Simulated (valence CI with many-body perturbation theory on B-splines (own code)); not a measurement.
The numbers below are computed, except where a source is named.
Ra74+: what the settings do

Level of theory: configuration interaction combined with many-body perturbation theory (CI+MBPT): four valence electrons over a frozen Dirac-Fock core [Ne], a basis of 6 s, 6 p, 5 d, 3 f, 1 g functions for each j, with the one-electron correlation potential Σ1 (screened to all orders), the two-electron term Σ2, the three-electron term Σ3, Breit, model QED; selected single and double excitations, second order for the rest, scaled by the run's own slope (own B-spline code, finite nucleus).

The last digits are not significant, and no measured levels were compared; by estimate large intervals hold to a few tenths of a per cent, small ones and those within an open d or f shell to about a per cent.

The reference run has the lowest level (3s^2 3p1/2^2) J=0 and an ionisation energy of 10187.5 eV. Its largest variational space holds 9999 state functions.

Levels are named by their leading jj configuration (3d3/2^4 stands for four electrons in 3d with j = 3/2), which in mixed levels can hold well under half, so a name can repeat and another be missing.

Changed runs:
A. scale of Σ2 1 → 0
B. cutoff of virtual states (hartree) 15488 → 20280
C. QED terms on → off
D. scale of Σ1 1 → 0 (bad on purpose)

Excitation energies of the reference run in cm⁻¹, and shifts in cm⁻¹:

```
                 Level  Reference      A        B       C      D
(3s^2 3p1/2 3p3/2) J=1    6625340  -1797      +31   -4434  -2510
(3s^2 3p1/2 3p3/2) J=2    6714700  -1543      +31   -4371  -2507
(3s 3p1/2^2 3p3/2) J=2    8451270   -955     -1.5  +63015   +106
(3s 3p1/2^2 3p3/2) J=1    8701430   +884     +9.3  +51417    +79
(3s^2 3p1/2 3d3/2) J=2    8836680   +438      +48  +12470    -38
(3s^2 3p1/2 3d3/2) J=1    9321010  +6655      +37  +24933    -11
(3s^2 3p1/2 3d5/2) J=2   10500500  +2977      +50   +8929  -2002
(3s^2 3p1/2 3d5/2) J=3   10520800  +2043      +51   +8208  -2029
(3s 3p1/2^2 3d3/2) J=1   10708700  +1891      +16  +80448  +2592
(3s 3p1/2^2 3d3/2) J=2   10786100  +2182      +16  +80430  +2585
(3s 3p1/2^2 3d5/2) J=3   12325700  +3695      +18  +76855   +613
(3s 3p1/2^2 3d5/2) J=2   12468600  +3959      +18  +77035   +623
Ionisation energy (eV)    10187.5  -0.25  +0.0064    +1.0   -1.3
```

Run times: 3 timed runs behind this took 5.8 to 6.3 s of wall time each, on one thread of AMD EPYC 9R45 (Zen 5). The hosts were shared, so the times are rough.
